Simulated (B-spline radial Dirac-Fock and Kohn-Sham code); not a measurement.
**Run log: Po**

ΔSCF core binding energies without Breit or QED terms, calculated with a radial finite-basis atomic code.

Input (task.json):

```json
{"items": [{"Z": 84, "q": 0, "cfg": [[1, 0, 2], [2, 0, 2], [2, 1, 6], [3, 0, 2], [3, 1, 6], [3, 2, 10], [4, 0, 2], [4, 1, 6], [4, 2, 10], [4, 3, 14], [5, 0, 2], [5, 1, 6], [5, 2, 10], [6, 0, 2], [6, 1, 4]], "A": 209, "rrms": 5.5628, "do": "settings", "holes": ["K", "L3", "M5"],
  "settings": [{"rel": "dirac", "method": "hf", "nuc": "fermi", "radius_factor": 1.0, "rmax": 45.0, "h": 0.3, "order": 8, "points": 10, "c_factor": 1.0, "maxit": 60, "damp": 0.5, "ndamp": 3, "tol": 1e-08}]}]}
```

Command: `python xray2_run.py task.json out`

Ground-state iterations:

```
iter   energy (Ha)        error
   1   -22229.64797886  2.34e+00
   2   -22230.42067876  2.05e-01
   3   -22230.88181560  3.84e-02
   4   -22230.88530635  1.70e-02
   5   -22230.88574585  1.39e-03
   6   -22230.88577622  7.97e-04
   7   -22230.88578435  2.25e-04
   8   -22230.88578523  1.84e-05
   9   -22230.88578524  2.56e-06
  10   -22230.88578524  5.07e-07
```

The ground state converged in 10 iterations, with total energy -22230.88579 Ha, virial ratio 1.85259 and highest orbital energy -8.22 eV. ΔSCF binding energies: K (1s) 93638.5 eV, L3 (2p3/2) 13859.8 eV, M5 (3d5/2) 2691.9 eV.
